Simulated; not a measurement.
Reaction (cleavage of the Si–Si bond): `O[SiH2][SiH](O)[SiH3]` + `CC(O)=S` → `CC(=S)O[SiH2]O` + `O[SiH2][SiH3]`

Computed with an electronic-structure code on PBE0-D4/def2-TZVP structures; ΔE is electronic, products minus reactants. CCSD(T)/CBS adds triple-zeta CCSD(T) − MP2 to the extrapolated MP2 energy (def2 sets, frozen cores). One conformer a species, not always the lowest.

```json
{"level": "MP2/def2-TZVPP", "ΔE (kJ/mol)": "-91.4"}
{"level": "CCSD/CBS(def2)", "ΔE (kJ/mol)": "-86.4"}
```

**Question.** What does CCSD(T)/CBS give? (Best estimate.)

**Answer.** Computed: -83.9 kJ/mol. The listed levels differ from it by -7.5, -2.5 kJ/mol.

Largest T1 diagnostic among the species: 0.017.

In def2-TZVPP, CCSD(T) changes the Hartree–Fock value by +16.8 kJ/mol (the triples alone add +2.4 kJ/mol) and MP2 changes it by +10.4 kJ/mol. From PBE to PBE0 (25 % exact exchange), in def2-TZVPP and without D4, ΔE moves by −7.6 kJ/mol.

CCSD(T)/CBS has its own doubt, a few kJ/mol and more with outer-core shells, so smaller differences from it don't rank the levels.

Wall-clock times of runs on species here: PBE0-D4/def2-TZVP vibrational analysis (2 runs), 80 to 98 s each. They ran on 2 threads of AMD EPYC 7R13 or Arm Neoverse V1. Shared hosts; development build.
